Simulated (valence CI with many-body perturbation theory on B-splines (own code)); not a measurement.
**Th⁵⁰⁺: calculated level list**

Computed by configuration interaction combined with many-body perturbation theory (CI+MBPT): four valence electrons over a frozen Dirac-Fock core [Kr], radial functions for each j: 7 s, 7 p, 8 d, 6 f, 4 g, 1 h, with the one-electron correlation potential Σ1 (screened to all orders), the two-electron term Σ2, the three-electron term Σ3, Breit, model QED; selected single and double excitations, second order for the rest, scaled by the run's own slope (own B-spline code, finite nucleus).

The last digits are not significant, and no measured levels were compared; by estimate large intervals hold to a few tenths of a per cent, small ones and those within an open d or f shell to about a per cent. Excitations out of the core, of the other parity, are not computed and may begin above about 177 eV (a cautious bound); beyond it only levels of the ground parity were kept, without lifetimes.

Levels 1 to 34 of 34, with energies above the lowest level, (4d3/2^4) J=0. "Leading %" is the weight of the configuration and term that name the level; weights of strongly mixed levels are sums over their largest components and can fall short. In the jj column 3d3/2^4 stands for four electrons in 3d with j = 3/2.

```csv
No.,Configuration,Term,J,E (cm⁻¹),Leading %,g,Second component,Leading jj
1,4d4,3P,0,0,61,,24 % 4d4 5D,4d3/2^4 (99 %)
2,4d4,5D,1,379320,55,1.494,45 % 4d4 3P,4d3/2^3 4d5/2 (99 %)
3,4d4,3F,4,432460,28,1.056,26 % 4d4 1G,4d3/2^3 4d5/2 (99 %)
4,4d4,5D,2,444860,27,1.182,20 % 4d4 1D,4d3/2^3 4d5/2 (97 %)
5,4d4,3F,3,457380,31,1.100,20 % 4d4 3G,4d3/2^3 4d5/2 (98 %)
6,4d4,5D,2,794770,58,1.325,14 % 4d4 3P,4d3/2^2 4d5/2^2 (98 %)
7,4d4,5D,0,795600,67,,24 % 4d4 1S,4d3/2^2 4d5/2^2 (99 %)
8,4d4,3H,4,810690,40,1.138,33 % 4d4 5D,4d3/2^2 4d5/2^2 (99 %)
9,4d4,5D,3,816030,48,1.191,28 % 4d4 3G,4d3/2^2 4d5/2^2 (97 %)
10,4d4,3H,5,834370,66,1.083,34 % 4d4 3G,4d3/2^2 4d5/2^2 (100 %)
11,4d4,1I,6,849620,55,1.067,44 % 4d4 3H,4d3/2^2 4d5/2^2 (100 %)
12,4d4,3D,1,853400,45,1.042,38 % 4d4 3P,4d3/2^2 4d5/2^2 (98 %)
13,4d4,3F,3,864980,45,1.050,22 % 4d4 3G,4d3/2^2 4d5/2^2 (99 %)
14,4d4,3G,4,871080,52,1.033,41 % 4d4 1G,4d3/2^2 4d5/2^2 (99 %)
15,4d4,3F,2,876570,34,1.069,29 % 4d4 3P,4d3/2^2 4d5/2^2 (99 %)
16,4d4,3F,2,928350,53,0.966,28 % 4d4 3P,4d3/2^2 4d5/2^2 (99 %)
17,4d4,3F,4,948530,64,1.174,30 % 4d4 1G,4d3/2^2 4d5/2^2 (99 %)
18,4d4,1D,2,1001300,49,1.092,25 % 4d4 3P,4d3/2^2 4d5/2^2 (97 %)
19,4d4,1S,0,1071500,54,,46 % 4d4 3P,4d3/2^2 4d5/2^2 (95 %)
20,4d4,5D,4,1227300,42,1.179,24 % 4d4 3H,4d3/2 4d5/2^3 (98 %)
21,4d4,3F,3,1231200,40,1.224,35 % 4d4 5D,4d3/2 4d5/2^3 (99 %)
22,4d4,3D,1,1251900,44,1.049,30 % 4d4 3P,4d3/2 4d5/2^3 (99 %)
23,4d4,3G,5,1260900,66,1.136,34 % 4d4 3H,4d3/2 4d5/2^3 (100 %)
24,4d4,3H,6,1265100,55,1.085,44 % 4d4 1I,4d3/2 4d5/2^3 (100 %)
25,4d4,3F,2,1291800,45,1.057,36 % 4d4 3P,4d3/2 4d5/2^3 (98 %)
26,4d4,3D,3,1300400,37,1.086,29 % 4d4 1F,4d3/2 4d5/2^3 (99 %)
27,4d4,1S,0,1328300,68,,27 % 4d4 3P,4d3/2 4d5/2^3 (93 %)
28,4d4,3P,1,1358500,86,1.389,10 % 4d4 3D,4d3/2 4d5/2^3 (99 %)
29,4d4,3F,3,1360400,62,1.057,34 % 4d4 1F,4d3/2 4d5/2^3 (100 %)
30,4d4,1G,4,1364400,62,1.052,24 % 4d4 3F,4d3/2 4d5/2^3 (99 %)
31,4d4,1D,2,1376300,54,1.117,26 % 4d4 3P,4d3/2 4d5/2^3 (96 %)
32,4d4,3F,4,1686400,45,1.171,20 % 4d4 1G,4d5/2^4 (99 %)
33,4d4,1D,2,1723900,30,1.137,25 % 4d4 3P,4d5/2^4 (98 %)
34,4d4,3P,0,1822400,57,,39 % 4d4 1S,4d5/2^4 (96 %)
```

The ionisation energy to 4d3 2D_3/2 of the next ion comes out as 2865.6 eV (NIST: 2864 ± 4 eV (theoretical)). All 34 levels together are meant to be complete up to 1424600 cm⁻¹.

Timing: the run behind this took 74 s of wall time on one thread of Intel Xeon at 2.3 GHz. The host was shared with other jobs, which can slow a run.
